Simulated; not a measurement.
Series W(CO)5L: PBE-D4/def2-SVP single points on relaxed structures, gas phase. Core potentials for W, no spin–orbit coupling. Singlets are spin-restricted. Names give formal oxidation states. The structures are stationary points that may keep the symmetry of their start. Remarks come from the PBE and PBE0 runs and from stability tests at other levels; not every state was tested.

Question: Estimate the order by gap (eV), lowest first.
A. W(SMe2)(CO)5 (C7H6O5SW) (singlet)
B. W(C2H4)(CO)5 (C7H4O5W) (singlet)
C. W(NCH)(CO)5 (C6HNO5W) (singlet)
D. W(C(OH)H)(CO)5 (C6H2O6W) (singlet)
E. W(CNMe)(CO)5 (C7H3NO5W) (singlet)

Answer: D (2.31), A (2.75), C (2.97), B (3.16), E (3.29).

In full:

```
                 species  atoms    state            geometry  HOMO (eV)  LUMO (eV)  gap (eV)  point group (within 0.1 Å)            remarks
   W(NCH)(CO)5 (C6HNO5W)     14  singlet  r2SCAN-D4/def2-SVP      -5.51      -2.55      2.97                           –                  –
W(C(OH)H)(CO)5 (C6H2O6W)     15  singlet    PBE0-D4/def2-SVP      -5.39      -3.08      2.31                           –                  –
  W(C2H4)(CO)5 (C7H4O5W)     17  singlet  r2SCAN-D4/def2-SVP      -5.66      -2.50      3.16                         C2v                  –
 W(CNMe)(CO)5 (C7H3NO5W)     17  singlet  r2SCAN-D4/def2-SVP      -5.49      -2.20      3.29                          Cs                  –
 W(SMe2)(CO)5 (C7H6O5SW)     20  singlet     PBE-D4/def2-SVP      -5.43      -2.68      2.75                           –  no other spin run
```

The gap (eV) runs from 2.31 (W(C(OH)H)(CO)5) to 3.29 (W(CNMe)(CO)5).

Time and hardware: 17 of the runs behind this (inputs of 14 to 20 atoms) took 1.5 to 53 s of wall time each (median 13 s), on 2 to 6 threads of various AMD EPYC, Arm Neoverse and Intel Xeon processors, plus one NVIDIA H100 GPU for 2 of the runs. The hosts and some GPUs were shared, and the program was a development build.
